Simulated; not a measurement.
The numbers below are computed, except where a source is named.
Question: Ionisation of neutral hassium, [Rn] 5f14 6d6 7s2, to Hs+, [Rn] 5f14 6d5 7s2, under several functionals. Dirac Kohn-Sham, spin-unpolarised, spherical densities, point nucleus; open shells fill j = l - 1/2 first; a radial shooting solver on a logarithmic mesh with Libxc functionals. Known Delta-SCF values: exchange-only B88 7.406 eV; SOGGA 8.306 eV. What does LDA (Slater exchange, VWN5 correlation) give, and what is its highest occupied eigenvalue?

Answer: 8.603 eV by Delta-SCF; the 6d5/2 eigenvalue is -4.341 eV. NIST: 7.6 eV (semi-empirical).

Beside tabulated values, note that spin-unpolarised runs miss the spin-polarisation part of the exchange energy of open shells.

Timing: 8 timed runs behind this needed 0.33 to 0.43 s of wall time each (median 0.36 s), on one thread (processor not recorded).
